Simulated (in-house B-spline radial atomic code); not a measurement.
Inner levels of nobelium as electrons are removed. A shift is the extra binding of the orbital against the neutral atom ([Rn] 5f14 7s2). The density at the nucleus is averaged over the nuclear charge. Computed with a B-spline radial code for spherical atoms: Dirac-Hartree-Fock, jj configuration that fills j = l - 1/2 first, finite nuclei.

A number in brackets counts the electrons of a j subshell.

```
  ion                configuration  shift of 3p3/2 (eV)  shift of 4p1/2 (eV)  shift of 3d3/2 (eV)  radius of 3p3/2 (bohr)  radius of 4p1/2 (bohr)  radius of 3d3/2 (bohr)  Σ<r²> (bohr²)  change of density at nucleus (bohr⁻³)
No40+           [Kr] 4d10 4f14 5s2              1383.35              1331.05               1391.6                 0.13728                 0.26403                 0.11776         3.9451                                 3316.2
No41+           [Kr] 4d10 4f14 5s1              1441.68              1385.72              1450.66                 0.13725                 0.26379                 0.11773          3.646                               -17531.9
No42+               [Kr] 4d10 4f14                    ?                    ?                    ?                       ?                       ?                       ?              ?                                      ?
No43+  [Kr] 4d10 4f5/2(6) 4f7/2(7)                    ?                    ?                    ?                       ?                       ?                       ?              ?                                      ?
No44+  [Kr] 4d10 4f5/2(6) 4f7/2(6)               1679.4               1599.5              1693.35                 0.13707                 0.26179                 0.11762         3.0958                               -36550.3
No45+  [Kr] 4d10 4f5/2(6) 4f7/2(5)              1770.77              1680.19              1786.99                   0.137                  0.2609                 0.11758         2.9735                               -35310.9
No46+  [Kr] 4d10 4f5/2(6) 4f7/2(4)              1863.44              1761.76              1882.04                 0.13692                    0.26                 0.11753          2.855                               -34031.9
No47+  [Kr] 4d10 4f5/2(6) 4f7/2(3)              1957.37              1844.19              1978.46                 0.13683                  0.2591                 0.11748         2.7401                               -32712.9
No48+  [Kr] 4d10 4f5/2(6) 4f7/2(2)              2052.58               1927.5              2076.27                 0.13674                 0.25819                 0.11743         2.6285                               -31353.9
```

Q: Fill in the row of No42+.

A: shift of 3p3/2 (eV): 1500.54; shift of 4p1/2 (eV): 1440.81; shift of 3d3/2 (eV): 1510.26; radius of 3p3/2 (bohr): 0.13722; radius of 4p1/2 (bohr): 0.26354; radius of 3d3/2 (bohr): 0.1177; Σ<r²> (bohr²): 3.3521; change of density at nucleus (bohr⁻³): -38909.5.

Q: Fill in the row of No43+.

A: shift of 3p3/2 (eV): 1589.32; shift of 4p1/2 (eV): 1519.71; shift of 3d3/2 (eV): 1601.1; radius of 3p3/2 (bohr): 0.13715; radius of 4p1/2 (bohr): 0.26267; radius of 3d3/2 (bohr): 0.11766; Σ<r²> (bohr²): 3.2219; change of density at nucleus (bohr⁻³): -37749.8.

Time and hardware: 10 timed runs behind this took 0.56 to 2.5 s of wall time each (median 0.89 s), on one thread (processor not recorded).
